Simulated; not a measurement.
Pb3+, configuration [Xe] 4f14 5d10 6s1. Calculated with a radial shooting solver on a logarithmic mesh with Libxc functionals: scalar-relativistic Kohn-Sham, OLYP, spin-polarised, spherical densities, point nucleus; open shells are filled with parallel spins first (spin-orbit coupling, left out, can overturn this in heavy ions).

Local quantities along the radius. ELF = 1/(1 + alpha^2) is the electron localisation function; alpha = (tau - tau_W)/tau_unif compares the Pauli kinetic energy density with that of the uniform gas (summed over spins). tau is taken from the large components.

```
   r/bohr * ELF (the largest magnitude, 0.999, reaches the edge; | marks zero)
 0.001105 |                                                      *
 0.001277 |                                                      *
 0.001486 |                                                      *
 0.001716 |                                                      *
 0.001998 |                                                      *
 0.002308 |                                                      *
 0.002687 |                                                      *
 0.003103 |                                                      *
 0.003612 |                                                      *
 0.004171 |                                                      *
 0.004856 |                                                      *
 0.005608 |                                                      *
 0.006529 |                                                     *
  0.00754 |                                                     *
 0.008778 |                                                    *
  0.01014 |                                                  *
   0.0118 |                                              *
  0.01363 |                                        *
  0.01574 |                                *
  0.01832 |                       *
  0.02116 |                  *
  0.02464 |                  *
  0.02845 |                     *
  0.03312 |                             *
  0.03825 |                                   *
  0.04453 |                                       *
  0.05143 |                                       *
  0.05987 |                                   *
  0.06915 |                           *
   0.0805 |                    *
  0.09297 |                   *
   0.1082 |                         *
    0.125 |                                 *
   0.1455 |                                      *
    0.168 |                                    *
   0.1956 |                          *
   0.2259 |                *
    0.263 |                 *
   0.3038 |                            *
   0.3508 |                                     *
   0.4084 |                                      *
   0.4717 |                                  *
   0.5491 |                       *
   0.6341 |                *
   0.7382 |                   *
   0.8526 |                             *
   0.9925 |                                    *
    1.146 |                                    *
    1.334 |                               *
    1.541 |                         *
    1.794 |                   *
    2.072 |               *
    2.412 |           *
    2.786 |        *
    3.243 |      *
    3.745 |   *
     4.36 | *
    5.035 |*
    5.862 *
```

On this mesh the ELF has minima near r = 0.025, 0.093, 0.23, 0.63 bohr, which separate the shells, and maxima near 0.051 (0.74), 0.15 (0.71), 0.41 (0.71), 0.99 (0.67).

Timing: the run behind this took 0.41 s (wall time) on one thread of Arm Neoverse N1. The host was shared with other jobs, which can slow a run.
